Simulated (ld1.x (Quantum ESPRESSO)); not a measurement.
## Scattering properties, PAW potential for iron (Fe)

| Property | Result |
| --- | --- |
| Element | Fe (Z = 26) |
| Generator | ld1.x (Quantum ESPRESSO) 7.5 |
| Type | PAW |
| Functional | LDA (PZ) |
| Relativity | scalar-relativistic |
| Frozen core | [Ne] |
| Valence charge | 16 |
| Reference configuration | 3s2 3p6 3d6 4s2 4p0 |
| Partial waves | 3s (bound): rcut 1.10, rcutus 1.55 bohr; 4s (bound): rcut 1.10, rcutus 1.55 bohr; 3p (bound): rcut 1.20, rcutus 1.40 bohr; 4p (bound, empty): rcut 1.20, rcutus 1.40 bohr; 3d (bound): rcut 1.80, rcutus 2.05 bohr; 3d channel at 0.05 Ry: rcut 1.80, rcutus 2.05 bohr |
| Local potential | all-electron potential smoothed inside 1.50 bohr (lloc = -1) |
| Core correction | a·sin(br)/r model core, default radius (ld1.x builds one for every PAW set, though the input has nlcc=.false.) |
| Augmentation charge | BESSEL, radius 0.85 bohr |

The phase is arctan(r·u′/u) with u = r·R(r), unwrapped; energies in Ry, scanned from -9 to 5 Ry. A pole is an energy at which the radial function vanishes at the test radius. The pseudo phase is shifted by a multiple of π to meet the all-electron one at the reference energy, and phase errors are pseudo minus all-electron; the curves can meet again beyond the range given. Levels narrower than the energy grid can be missing from the lists of poles.

| channel | radius (bohr) | reference energy (Ry) | poles, all-electron | poles, pseudo | unbroken range about the reference energy with phases within 0.05 rad | phase error 1 Ry above the reference energy (rad) |
| --- | --- | --- | --- | --- | --- | --- |
| s | 2.25 | -0.40 | -6.84, 2.92 | -6.84, 2.82 | above -3.6 | -0.004 |
| p | 2.25 | -0.11 | -4.35, 4.09 | -4.35, 4.05 | the whole range | -0.001 |
| d | 2.25 | -0.57 | -0.32 | -0.32 | the whole range | -0.000 |

The ghost test of this file was not conclusive. Its overlap operator is not positive definite in a basis up to 400 Ry (lowest eigenvalue s -0.50), so the file is unfit for use: the generalised eigenproblem breaks down once the basis is large enough, and its test numbers describe a broken file.

Phases in the p channel:

```csv
E (Ry),all-electron,pseudo
-9.00,1.415,1.415
-8.76,1.413,1.413
-8.52,1.410,1.410
-8.28,1.408,1.408
-8.04,1.405,1.405
-7.80,1.402,1.402
-7.56,1.399,1.399
-7.32,1.395,1.395
-7.08,1.392,1.392
-6.84,1.388,1.388
-6.60,1.383,1.383
-6.36,1.379,1.379
-6.12,1.373,1.373
-5.88,1.367,1.367
-5.64,1.360,1.360
-5.40,1.351,1.351
-5.16,1.339,1.339
-4.92,1.319,1.318
-4.68,1.267,1.267
-4.44,-0.613,-0.613
-4.20,-1.712,-1.712
-3.96,-1.761,-1.761
-3.72,-1.783,-1.783
-3.48,-1.799,-1.799
-3.24,-1.813,-1.813
-3.00,-1.827,-1.827
-2.76,-1.841,-1.841
-2.52,-1.856,-1.856
-2.28,-1.873,-1.873
-2.04,-1.893,-1.893
-1.80,-1.915,-1.915
-1.56,-1.942,-1.942
-1.32,-1.973,-1.973
-1.08,-2.012,-2.012
-0.84,-2.062,-2.062
-0.60,-2.126,-2.126
-0.36,-2.213,-2.213
-0.12,-2.335,-2.335
0.12,-2.514,-2.514
0.36,-2.776,-2.777
0.60,-3.136,-3.136
0.84,-3.531,-3.531
1.08,-3.860,-3.861
1.32,-4.092,-4.093
1.56,-4.250,-4.251
1.80,-4.359,-4.360
2.04,-4.438,-4.439
2.28,-4.498,-4.499
2.52,-4.545,-4.546
2.76,-4.582,-4.584
3.00,-4.614,-4.615
3.24,-4.640,-4.642
3.48,-4.663,-4.666
3.72,-4.684,-4.687
3.96,-4.703,-4.706
4.20,-4.720,-4.723
4.44,-4.736,-4.740
4.68,-4.752,-4.756
4.92,-4.767,-4.772
```

Time and hardware: the run behind this needed 5.3 s of wall time on one thread (processor not recorded).
